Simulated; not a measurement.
U72+, configuration [Ar] 4s2 (not the ground configuration).

Calculated with a radial shooting solver on a logarithmic mesh with Libxc functionals: scalar-relativistic Kohn-Sham, PBE, spin-polarised, spherical densities, point nucleus.

Energy parts (hartree):
| part | energy |
|---|---|
| total | -21711.9589 |
| kinetic | 26584.9164 |
| electron-nucleus | -50174.9949 |
| Hartree | 2121.4502 |
| exchange-correlation | -243.3306 |

Orbitals (lengths in bohr, moments of r in powers of bohr; <r^-3> diverges for s and p1/2):
| orbital | occ. | eigenvalue (hartree) | <r^-3> |
|---|---|---|---|
| 1s | 2 | -4492.546 | - |
| 2s | 2 | -1018.291 | - |
| 2p | 6 | -883.4620 | 48270 |
| 3s | 2 | -395.1987 | - |
| 3p | 6 | -356.5878 | 13540 |
| 4s | 2 | -204.9395 | - |

The highest occupied level is 4s at -5576.7 eV. Summed over all electrons, <r^2> = 0.3728 bohr^2, which gives a Langevin (diamagnetic) susceptibility term of -0.295 x 10^-6 cm^3/mol. The density falls to 0.001 e/bohr^3 at r = 0.65 bohr.

The calculation behind this took 0.11 s on one thread (processor not recorded).
